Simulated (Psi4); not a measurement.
HgI (SMILES [I][Hg+]), charge +1, singlet, geometry from GFN2-xTB (such geometries of metal compounds can be far from the true shape) (core potentials on Hg, I).

Here is a job for Psi4.
```
memory 2 GB

molecule {
1 1
Hg   -0.00000000   -0.00000000   -1.01427299
I     0.00000000    0.00000000    1.53097810
}

set {
  basis def2-tzvp
  scf_type pk
  puream true
  d_convergence 1e-8
  dft_radial_points 99
  dft_spherical_points 590
}

energy('revpbe')
print_variables()
```

Question: What number of basis functions does Psi4 1.11 with REVPBE/def2-TZVP give?

Answer: 93

Question: Give the nuclear repulsion energy at the level REVPBE/def2-TZVP.

Answer: 103.9538 Eh

Question: Give the total energy at the level REVPBE/def2-TZVP.

Answer: -451.029086 Ha
